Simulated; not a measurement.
Coulomb parameter of the 6d shell of the lawrencium ion Lr+ in the model configuration [Rn] 5f14 6d1 7s1, as a second difference U = [E(n + 0.25) + E(n - 0.25) - 2 E(n)] / (0.25)^2 with all orbitals relaxed. "Bare": the charge of the atom changes with n. "Screened": the 7s shell takes up the change at fixed total charge, which measures U(6d,6d) + U(7s,7s) - 2 U(6d,7s). Calculated with a radial shooting solver on a logarithmic mesh with Libxc functionals: scalar-relativistic Kohn-Sham, PBEsol, spin-unpolarised, spherical densities, finite nucleus; Fermi nuclear charge, rms radius 5.95 fm (estimated from 0.836 A^(1/3) + 0.57 fm).

case,configuration,E - E(n) (eV)
start,[Rn] 5f14 6d1 7s1,0.000
bare +0.25,[Rn] 5f14 6d1.25 7s1,-1.626
bare -0.25,[Rn] 5f14 6d0.75 7s1,2.082
screened +0.25,[Rn] 5f14 6d1.25 7s0.75,0.891
screened -0.25,[Rn] 5f14 6d0.75 7s1.25,-0.882

U(bare) = 7.300 eV, U(screened by 7s) = 0.149 eV, against the Slater integral F0(6d,6d) = 9.071 eV with frozen orbitals.

Run times: 5 timed runs behind this took 0.19 to 0.2 s of wall time each (median 0.2 s), on one thread (processor not recorded).
